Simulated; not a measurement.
Ideal-gas functions of ClH4NSn, SMILES `[NH2][SnH2][Cl]` at 600 K and 1 bar, from a frequency run at PBE0-D4/def2-TZVP.

Molar mass 172.2 g/mol, point group Cs (symmetry number 1), electronic degeneracy 1, moments of inertia 55.021, 184.606, 228.403 u Å². Harmonic wavenumbers (cm⁻¹, unscaled): 89, 154, 340, 384, 392, 538, 626, 653, 683, 848, 1562, 1963, 1977, 3579, 3683.

Use S(trans) = R[1.5 ln M + 2.5 ln T − 1.1517]; rotational temperatures θ = 24.2544 K / I; S(rot) = R[ln(√π/σ · √(T³/θAθBθC)) + 1.5]; for each mode x = 1.438777 ν̃/T, S = R[x/(eˣ − 1) − ln(1 − e⁻ˣ)] and H = RT x/(eˣ − 1); 1 cm⁻¹ = 0.0119627 kJ/mol; R = 8.31446 J/(mol·K).

By hand: the entropy, in J/(mol·K).

Translation 187.6. Rotation: θ = 0.4408, 0.1314, 0.1062 K, giving 118.2. Vibration, mode by mode: 21.17, 16.64, 10.24, 9.29, 9.13, 6.75, 5.68, 5.39, 5.08, 3.71, 0.95, 0.43, 0.42, 0.01, 0.01, in all 94.9. Electronic 0.0. Sum 400.7 J/(mol·K).

By hand: H − E and G − E in kJ/mol, counted from the electronic energy.

Zero-point energy ½ × 17471 × 0.0119627 = 104.5; thermal vibration 28.9; translation, rotation and pV give 4 RT = 20.0. H − E = 153.4 kJ/mol, and G − E = 153.4 − 600 × 400.7/1000 = -87.0 kJ/mol.

Vibration gives 24 % of the entropy, 21.2 J/(mol·K) of it from the mode under 150 cm⁻¹: soft modes count most, and the harmonic formula is weakest for them. The sum counts one conformer and one mirror image; others add a mixing term.

Wall times of runs on this molecule (7 atoms): PBE0-D4/def2-TZVP relaxation, 40 s; PBE0-D4/def2-TZVP vibrational analysis, 77 s. They ran on 2 threads (processor not recorded). The program was a development build.
